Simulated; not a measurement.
Species: the francium ion Fr19+. Configuration: [Xe] 4f14 (the NIST ground configuration). Calculated with a radial shooting solver on a logarithmic mesh with Libxc functionals: non-relativistic Kohn-Sham, PBE, spin-polarised, spherical densities, point nucleus; relativity is left out, which matters for an element this heavy.

Unscreened Slater integrals over Kohn-Sham orbitals (eV). They are taken over the spin-up orbitals. Empty in this configuration: 5d.

integral,value
"F0(5p,5p)",30.149
"F2(5p,5p)",16.399
"F0(5p,5s)",30.625
"G1(5p,5s)",21.344
"F0(5p,4f)",37.110
"F2(5p,4f)",11.553
"G2(5p,4f)",3.4649
"G4(5p,4f)",3.2398
"F0(5p,5d)",29.075
"F2(5p,5d)",15.608
"G1(5p,5d)",19.775
"G3(5p,5d)",12.646
"F0(5s,5s)",31.133
"F0(5s,4f)",38.057
"G3(5s,4f)",3.5954
"F0(5s,5d)",29.488
"G2(5s,5d)",15.377
"F0(4f,4f)",64.571
"F2(4f,4f)",33.286
"F4(4f,4f)",21.487
"F6(4f,4f)",15.643
"F0(4f,5d)",35.167
"F2(4f,5d)",10.263
"F4(4f,5d)",5.1494
"G1(4f,5d)",3.0137
"G3(4f,5d)",3.1940
"G5(4f,5d)",2.6821
"F0(5d,5d)",28.140
"F2(5d,5d)",15.093
"F4(5d,5d)",10.435

Run time: the run behind this took 0.22 s on one thread (processor not recorded).
